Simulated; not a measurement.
Consider the substitution at a C–C bond: `CC(O)N[SiH3]` + NH₃ → `NC(O)N[SiH3]` + CH₄.

Computed with an electronic-structure code on PBE0-D4/def2-TZVP structures; ΔE is electronic, products minus reactants. CCSD(T)/CBS adds triple-zeta CCSD(T) − MP2 to the extrapolated MP2 energy (def2 sets, frozen cores). This one scheme is used for every species. DFT in def2-TZVPP. B3LYP here is the variant with VWN-RPA as its local correlation; programs differ in this. Each species was taken in one conformer, which may not be the lowest.

`CC(O)N[SiH3]`:

Cartesian coordinates in Å:
```
C -1.421 0.912 1.018
C -0.060 0.585 0.448
O 0.854 0.688 1.526
N -0.036 -0.701 -0.188
Si 0.897 -1.094 -1.576
H -2.171 0.916 0.226
H -1.697 0.161 1.763
H -1.405 1.887 1.506
H 0.200 1.326 -0.324
H 1.719 0.416 1.206
H -0.383 -1.444 0.400
H 0.593 -0.131 -2.668
H 2.376 -1.043 -1.360
H 0.534 -2.477 -1.976
```

NH₃:

Z-matrix (Å, degrees):
```
N
H 1 1.013
H 1 1.013 2 107.1
H 1 1.013 2 107.1 3 -114.5
```

`NC(O)N[SiH3]`:

Cartesian coordinates in Å:
```
N -0.991 -1.491 -1.021
C -0.098 -0.784 -0.139
O -0.269 -1.307 1.160
N -0.276 0.636 -0.095
Si 0.980 1.703 0.431
H -1.953 -1.308 -0.754
H -0.865 -1.174 -1.974
H 0.926 -0.968 -0.495
H -0.303 -2.266 1.069
H -1.222 0.883 0.166
H 1.260 1.712 1.894
H 0.592 3.080 0.032
H 2.220 1.283 -0.274
```

CH₄:

```xyz
5

C     0.000    0.000    0.000
H    -0.228    0.619    0.867
H     0.322   -0.987    0.332
H     0.797    0.466   -0.580
H    -0.891   -0.098   -0.620
```

```json
{"level": "r2SCAN-D4", "ΔE (eV)": "0.01"}
{"level": "ωB97X-V", "ΔE (eV)": "0.02"}
{"level": "B3LYP", "ΔE (eV)": "0.01"}
{"level": "SCS-MP2/def2-TZVPP", "ΔE (eV)": "0.05"}
{"level": "CCSD(T)/def2-TZVPP", "ΔE (eV)": "0.04"}
{"level": "MP2/def2-QZVPP", "ΔE (eV)": "0.08"}
{"level": "SCS-MP2/def2-QZVPP", "ΔE (eV)": "0.07"}
{"level": "HF/CBS(def2)", "ΔE (eV)": "0.01"}
```

Task: What does CCSD(T)/CBS give? (An estimate is asked.)

Result: The calculation gave: +0.08 eV. The listed levels differ from it by -0.07, -0.06, -0.07, -0.03, -0.04, 0.00, -0.01, -0.07 eV.

Largest T1 diagnostic among the species: 0.011.

In def2-TZVPP, CCSD(T) changes the Hartree–Fock value by +0.04 eV (the triples alone add −0.00 eV) and MP2 changes it by +0.06 eV.

CCSD(T)/CBS has its own doubt, a few kJ/mol and more with outer-core shells, so smaller differences from it don't rank the levels.

Wall-clock times of runs on species here (4 to 14 atoms): PBE0-D4/def2-TZVPP single point (4 runs), 0.25 to 3.5 s each on 2 to 4 threads; r2SCAN-D4/def2-TZVPP single point (4 runs), 0.6 to 6 s each on 2 to 4 threads; CCSD(T)/def2-QZVPP single point (2 runs), 4.8 to 10 s each on 2 threads; PBE0-D4/def2-TZVP vibrational analysis (3 runs), 1.7 s to 3.2 min each on 2 to 4 threads; MP2/def2-QZVPP single point (2 runs), 32 to 33 s each on 4 threads; CCSD(T)/def2-TZVPP single point (4 runs), 0.55 s to 4.7 min each on 2 to 4 threads. They ran on AMD EPYC 7R13 or Arm Neoverse V1 (where recorded). Some hosts were shared, and the program was a development build.
